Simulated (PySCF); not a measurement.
PySCF input file for C5H11N2, SMILES CC(=[N])NC(C)C (connectivity only; charge and spin as stated), charge -1, multiplicity 1, PBE0/pcSseg-1. Geometry optimised at B3LYP-D3(BJ)/def2-SVPD. The spin state was assumed, not searched. The isomer is the one that the SMILES or the coordinates give; other isomers of the formula were not compared. One conformer was computed; it need not be the lowest.

```python
import numpy as np
from pyscf import gto, scf, dft
from pyscf.prop.nmr import rks as nmr

mol = gto.M(
    atom='''
    C     2.58938085    0.32368425    0.06023596
    C     1.06600947    0.54128467   -0.15508254
    N     0.53064646    1.43639524   -0.82463544
    N     0.36201966   -0.51175279    0.64041361
    C    -1.05711199   -0.74404416    0.38485431
    C    -1.89932063    0.42998062    0.90111003
    C    -1.37853838   -1.05508452   -1.09042652
    H     2.86345632    0.34506165    1.13218508
    H     2.93299287   -0.65253651   -0.33920062
    H     3.12080131    1.12345981   -0.46748247
    H     0.87883414   -1.38863278    0.64824456
    H    -1.33016810   -1.63391944    0.98185797
    H    -1.61721693    1.33029845    0.33989638
    H    -1.69368669    0.59655545    1.96906150
    H    -2.97635760    0.22412760    0.77320884
    H    -2.45600039   -1.25200043   -1.22885453
    H    -1.07414275   -0.19478221   -1.70089856
    H    -0.81969089   -1.94505387   -1.42261262
    ''',
    basis='pcSseg-1',
    charge=-1,
    spin=0,
    max_memory=1600,
    verbose=3,
)
mf = dft.RKS(mol, xc='pbe0').density_fit(auxbasis='def2-universal-jkfit')
mf.grids.level = 3
mf.conv_tol = 1e-10
mf.max_cycle = 100
mf.kernel()
n = nmr.NMR(mf)
n.verbose = 2
n.max_cycle_cphf = 60
sigma = n.kernel()
print('atom   isotropic/ppm   span/ppm')
for i, s in enumerate(sigma):
    w = np.linalg.eigvalsh((s + s.T) / 2)
    print(f'{mol.atom_symbol(i):2s}{i + 1:3d} {w.mean():14.3f} {w[2] - w[0]:11.3f}')
```

It prints:

```
converged SCF energy = -306.210999521136
atom   isotropic/ppm   span/ppm
C   1        158.067      72.835
C   2         67.151     284.377
N   3       -222.746     790.114
N   4        159.013      83.351
C   5        131.906      36.832
C   6        159.805      45.874
C   7        162.154      50.061
H   8         29.274       7.975
H   9         29.485       8.298
H  10         31.207       5.573
H  11         29.556      10.993
H  12         29.157       6.689
H  13         26.505      11.928
H  14         30.511       8.742
H  15         31.154       9.867
H  16         31.280      10.357
H  17         26.535      10.684
H  18         31.159       8.810
```

The calculation finished and met its thresholds.

Cost: roughly 80 core-seconds.
